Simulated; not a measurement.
Program: an electronic-structure code. Geometries: PBE0-D4/def2-TZVP. ΔE: electronic, gas phase. CCSD(T)/CBS adds triple-zeta CCSD(T) − MP2 to the extrapolated MP2 energy (def2 sets, frozen cores). This one scheme is used for every species. Functionals use def2-TZVPP. One conformer a species, not always the lowest.

Reaction (redistribution): `COBCCl` + `O[Si]O` → `OBCCl` + `CO[Si]O`

Task: Is it downhill or uphill in electronic energy at CCSD(T)/CBS, and by how much? (An estimate is asked.)

Result: Computed: Downhill: ΔE = -0.06 eV.

Task: What do these levels give: r2SCAN-D4, PBE0, MP2/def2-TZVPP, CCSD/def2-TZVPP, CCSD(T)/def2-TZVPP, MP2/CBS(def2)? (An estimate is asked.)

Result: The calculation gave: r2SCAN-D4 -0.10, PBE0 -0.09, MP2/def2-TZVPP -0.07, CCSD/def2-TZVPP -0.05, CCSD(T)/def2-TZVPP -0.06, MP2/CBS(def2) -0.07 eV.

Largest T1 diagnostic among the species: 0.015.

In def2-TZVPP, CCSD(T) changes the Hartree–Fock value by −0.04 eV (the triples alone add −0.01 eV) and MP2 changes it by −0.05 eV.

Wall-clock times of runs on species here: PBE0-D4/def2-TZVP vibrational analysis (3 runs), 16 to 95 s each. They ran on 2 threads of Arm Neoverse V2 (where recorded). Some shared hosts; development build.
